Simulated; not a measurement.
Born–Oppenheimer molecular dynamics of CH$_{5}$FOSiTe (10 atoms, charge 0, multiplicity 1). It starts at the highest image of a converged band. Of that band: Neighbouring images differ by up to 1.2 eV, so the band resolves the path poorly. A vibrational analysis at the climbing image gives one clearly imaginary mode, 1310i cm⁻¹: a first-order saddle point.

Level of theory: RKS BLYP-D4/def2-SVP.

```yaml
ensemble: NVE (velocity Verlet)
time_step: 0.5 fs
steps_asked: 200
starting_velocities_drawn_for: 100 K
seed: 4895
```

First frame:

```xyz
10
Properties=species:S:1:pos:R:3
C -1.554 -0.288 0.834
Te -0.108 1.282 1.460
Si 1.003 1.061 -0.849
O 1.769 -0.718 -0.786
F -0.243 0.713 -1.879
H -0.986 -1.141 0.426
H -2.222 0.141 0.070
H -2.114 -0.586 1.738
H 2.468 0.382 -1.148
H 2.070 -0.895 0.137
```

**Question.** How far do the bonds stretch over the last three quarters of this one trajectory? (Pairs bonded in most of those frames.)

**Answer.** 
| bond | mean (Å) | spread (Å) | shortest | longest |
| --- | --- | --- | --- | --- |
| C1–Te2 | 2.215 | 0.019 | 2.19 | 2.24 |
| C1–H6 | 1.103 | 0.011 | 1.09 | 1.12 |
| C1–H7 | 1.103 | 0.012 | 1.08 | 1.12 |
| C1–H8 | 1.104 | 0.011 | 1.08 | 1.12 |
| Te2–Si3 | 2.675 | 0.072 | 2.49 | 2.75 |
| Si3–F5 | 1.684 | 0.033 | 1.63 | 1.73 |
| O4–H9 | 0.997 | 0.055 | 0.91 | 1.08 |
| O4–H10 | 0.987 | 0.021 | 0.94 | 1.03 |

Mean temperature of the second half: 684 K. The conserved energy stayed within 0.28 meV per atom of its start (net change -0.14 meV per atom), so the integration is sound. The system heated up, since it started high on the potential surface and ran downhill. A run of 0.1 ps of so small a system gives no equilibrium averages. The orbitals stay closed-shell, which can raise the energy where a bond breaks towards radicals; this wasn't checked here.

The run took 6.6 min on 2 threads of Arm Neoverse V2, on a shared host, peak memory 0.15 GiB.
